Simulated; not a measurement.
Species: Sg5+. Configuration: [Rn] 5f14 6d1.

Method: Dirac Kohn-Sham, PBE, spin-unpolarised, spherical densities, finite nucleus; open shells fill j = l - 1/2 first; Fermi nuclear charge, rms radius 5.97 fm (estimated from 0.836 A^(1/3) + 0.57 fm); computed with a radial shooting solver on a logarithmic mesh with Libxc functionals.

Energy parts (Ry):
total: -81481.5803
kinetic: 109904.0863
electron-nucleus: -219335.8604
Hartree: 29204.5504
exchange-correlation: -1254.3567

Orbitals (lengths in bohr, moments of r in powers of bohr; <r^-3> diverges for s and p1/2):
orbital  occ.  eigenvalue (Ry)       <r^4>  <r^-3>
1s1/2       2        -12139.84   8.828e-08       -
2s1/2       2        -2405.323  0.00001101       -
2p1/2       2        -2336.910   5.923e-06       -
2p3/2       4        -1751.071  0.00001509   59900
3s1/2       2        -636.6976   0.0003930       -
3p1/2       2        -603.9605   0.0003217       -
3p3/2       4        -464.1176   0.0006321   15850
3d3/2       4        -412.7996   0.0003852    2860
3d5/2       6        -387.3054   0.0004605    1995
4s1/2       2        -178.4614    0.007492       -
4p1/2       2        -162.7945    0.007322       -
4p3/2       4        -123.8571     0.01318    4517
4d3/2       4        -99.32834     0.01279   788.5
4d5/2       6        -92.69081     0.01482   532.0
4f5/2       6        -60.39769     0.01284   141.7
4f7/2       8        -58.49312     0.01377   129.7
5s1/2       2        -46.24496      0.1150       -
5p1/2       2        -39.49657      0.1288       -
5p3/2       4        -28.88642      0.2343    1222
5d3/2       4        -19.03728      0.3345   187.7
5d5/2       6        -17.49531      0.3946   123.8
5f5/2       6         -6.28286       1.264   21.34
5f7/2       8         -6.00808       1.411   19.05
6s1/2       2        -10.57102       2.362       -
6p1/2       2         -8.36080       3.348       -
6p3/2       4         -6.43335       6.759   210.4
6d3/2       1         -3.90483       18.65   21.40
6d5/2       0         -3.73165       21.98   13.91

The highest occupied level is 6d3/2 at -53.128 eV. The density falls to 0.001 e/bohr^3 at r = 3.08 bohr. The electron density at the nucleus is 2.052e+07 e/bohr^3. For comparison, the ionisation energy in NIST's Atomic Spectra Database is 59.3 eV (semi-empirical). In exact Kohn-Sham theory the highest level is minus the ionisation energy, but local and semilocal functionals leave it too shallow, through self-interaction and a potential that decays too fast; potentials with the right tail come closer. Summed over all electrons, <r^2> = 40.96 bohr^2, which gives a Langevin (diamagnetic) susceptibility term of -32.4 x 10^-6 cm^3/mol.

Beside tabulated values, note that spin-unpolarised runs miss the spin-polarisation part of the exchange energy of open shells.

Cost: the run behind this took 0.2 s (wall time) on one thread (processor not recorded).
